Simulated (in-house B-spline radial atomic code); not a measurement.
Successive ionisation energies of hassium; each step leads to the configuration of the next row (after the last: [Xe] 4f14 5d5). NIST's values go from ground level to ground level; the uncertainty of those that are theory runs from under 0.1 % in few-electron ions to several per cent in heavy many-electron ones. Computed with a radial B-spline atomic code at the basis-set limit: non-relativistic Hartree-Fock, average of the configuration, point nuclei.

For ions that NIST doesn't list, the configuration is carried over from the isoelectronic series.

This level leaves out relativity, spin-orbit splitting included, which matters for heavy ions.

```
  ion           configuration  ionisation energy (eV)  tabulated value (eV)  computed minus tabulated (eV)  highest orbital  largest mean radius (bohr)
Hs28+  [Xe] 4f14 5d10 5f1 6s1                   629.0                     -                              -               6s                     0.96467
Hs29+      [Xe] 4f14 5d10 5f1                   774.5                     -                              -               5f                     0.62051
Hs30+          [Xe] 4f14 5d10                   997.0                   984                           13.0               5d                     0.58505
Hs31+           [Xe] 4f14 5d9                  1035.5                  1020                           15.5               5d                     0.58098
Hs32+           [Xe] 4f14 5d8                  1074.4                  1060                           14.4               5d                     0.57731
Hs33+           [Xe] 4f14 5d7                  1113.7                  1101                           12.7               5d                      0.5737
Hs34+           [Xe] 4f14 5d6                  1153.4                  1140                           13.4               5d                     0.57015
```

Timing: 8 timed runs behind this took 0.07 to 0.14 s of wall time each (median 0.11 s), on one thread (processor not recorded).
